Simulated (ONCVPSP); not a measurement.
**uranium (U): one change to an ONCV potential, before and after**

U (Z = 92), optimised norm-conserving Vanderbilt (ONCV), made with ONCVPSP 4.0.1 (PBE, fully relativistic). Core [Xe] 4f14, reference 5d10 5f3 6s2 6p6 6d1 7s2. Waves: 6s+7s: rc 2.85 bohr, ncon 4, nbas 7, qcut 5.1 1/bohr, 2 projectors; 6p: rc 2.55 bohr, ncon 3, nbas 7, qcut 4.6 1/bohr, 2 projectors, debl 3.1 Ha; 5d+6d: rc 1.20 bohr, ncon 4, nbas 9, qcut 10.9 1/bohr, 2 projectors; 5f: rc 1.65 bohr, ncon 5, nbas 10, qcut 8.4 1/bohr, 1 projector. Local part: polynomial inside 1.00 bohr (lpopt 5, dvloc0 4 Ha). Core correction: none.

Open shells are filled in proportion to 2j + 1.

Change: f: qcut 7.4.

Cutoffs: the cutoffs (Ha) at which the residual kinetic energy of the hardest occupied pseudo-wave falls to 1 and 0.1 mHa per electron; they do not see the model core or the augmentation charge, which bear on the density cutoff. Errors are all-electron minus pseudo energies relative to the spin-unpolarised reference configuration.

**Question.** Predict the effect on cutoff, ghosts and configuration errors.

**Answer.** The potential gets harder (45 Ha and 137 Ha → 130 Ha and 154 Ha); both files keep a bound ghost (p, s); the errors of the 3 common tests hardly move.

| quantity | base | changed |
| --- | --- | --- |
| cutoff, loose | 45 Ha | 130 Ha |
| cutoff, tight | 137 Ha | 154 Ha |
| loose cutoff by channel | s 7.1 Ha, p 5.9 Ha, d 45 Ha, f 37 Ha | s 7.1 Ha, p 5.9 Ha, d 45 Ha, f 130 Ha |
| bound ghosts | s, p3/2, p1/2 | s, p3/2, p1/2 |
| GHOST(+) flags under 300 eV | f7/2 at 120.2 eV | f7/2 at 66.1 eV, f5/2 at 127.2 eV |
| tests with a reliable result | 3 of 4 | 3 of 4 |
| error for 5d10 5f3 6s2 6p6 6d1 7s1, meV [ΔE 6.72 eV] | -0.1 | -0.1 |
| error for 5d10 5f3 6s2 6p6 6d1 7s0, meV [ΔE 18.76 eV] | -1.4 | -1.6 |
| error for 5d10 5f3 6s2 6p6 6d1 7s1 7p1, meV [ΔE 3.12 eV] | +1.9 | +1.9 |
| s: phases at 2.89 bohr within 0.05 rad from the reference energy up to (Ha; the scan ends near 5) | 2.2 | 2.2 |
| p3/2: phases at 2.58 bohr within 0.05 rad from the reference energy up to (Ha; the scan ends near 5) | 5.0 | 5.0 |
| p1/2: phases at 2.58 bohr within 0.05 rad from the reference energy up to (Ha; the scan ends near 5) | 4.7 | 4.7 |
| d5/2: phases at 1.21 bohr within 0.05 rad from the reference energy up to (Ha; the scan ends near 5) | to the end of the scan | to the end of the scan |
| d3/2: phases at 1.21 bohr within 0.05 rad from the reference energy up to (Ha; the scan ends near 5) | to the end of the scan | to the end of the scan |
| f7/2: phases at 1.68 bohr within 0.05 rad from the reference energy up to (Ha; the scan ends near 5) | 2.5 | 2.4 |
| f5/2: phases at 1.68 bohr within 0.05 rad from the reference energy up to (Ha; the scan ends near 5) | 2.4 | 2.2 |

 A true bound ghost makes a file unfit for plane-wave use even where its test errors are small: the radial tests pick states by their node count and pass the ghost by.

The phases are scanned on a grid, which can step over a narrow ghost, so a range of agreement may be shorter than given.

Run times: of two timed runs behind this, the shorter needed 12 s of wall time and the longer 15 s, on one thread (processor not recorded).
